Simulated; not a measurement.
The structure below was handed to an optimiser as a first guess. C3H9O2Si (intended: SMILES CO[Si](C)OC), torsions set: C1-O2-Si3-C4 = 0 deg, C4-Si3-O5-C6 = 60 deg.

```xyz
15

C     -1.8386    -1.6810    -0.6086
O     -0.4707    -1.6319    -0.3737
Si     0.4169    -0.5243     0.4593
C     -0.7523     0.8294     1.1416
O      1.4921     0.0246    -0.6203
C      2.4901     1.0036    -0.4678
H     -2.1790    -0.7928    -1.1485
H     -2.0420    -2.5670    -1.2101
H     -2.3927    -1.7486     0.3308
H     -1.2066     1.3788     0.3171
H     -1.5503     0.3903     1.7357
H     -0.2292     1.5444     1.7691
H      3.4596     0.5464    -0.6751
H      2.4926     1.4226     0.5379
H      2.3101     1.8055    -1.1875
```
Charge 0, spin multiplicity 2.

The numbers are results of B3LYP (VWN5)/def2-TZVP, unrestricted, not measurements.

After 35 energy evaluations the energy has fallen by 2.52 kcal/mol and the intended bonds are there. The end point (Cs): minimum. The set torsions now read -65, 64°.

Final geometry:
Bonds (Å): C1–O2 1.416, C1–H7 1.095, C1–H8 1.090, C1–H9 1.095, O2–Si3 1.648, Si3–C4 1.892, Si3–O5 1.648, C4–H10 1.095, C4–H11 1.092, C4–H12 1.092, O5–C6 1.416, C6–H13 1.090, C6–H14 1.095, C6–H15 1.095; angles (°): O2–C1–H7 111.6, O2–C1–H8 107.9, O2–C1–H9 111.6, H7–C1–H8 108.4, H7–C1–H9 108.7, H8–C1–H9 108.5, C1–O2–Si3 126.6, O2–Si3–C4 110.9, O2–Si3–O5 102.6, C4–Si3–O5 110.9, Si3–C4–H10 109.5, Si3–C4–H11 111.0, Si3–C4–H12 111.0, H10–C4–H11 108.7, H10–C4–H12 108.7, H11–C4–H12 107.8, Si3–O5–C6 126.6, O5–C6–H13 107.9, O5–C6–H14 111.6, O5–C6–H15 111.6, H13–C6–H14 108.5, H13–C6–H15 108.4, H14–C6–H15 108.7.

Another start of this set ends 2.22 kcal/mol lower at this level (same bonds; that end against this one: another conformation, C–O–Si–O torsions 50/172° against 177°; C1). At the end point <S²> = 0.75. Bonds are judged by distance (1.2 times the sum of covalent radii, 1.32 for bridging hydrogen, 1.5 where pieces are held stiffly; atoms across a flat four-ring of two O, N, S or halogen bridges, and doubly bridged s-block atoms, are not joined).
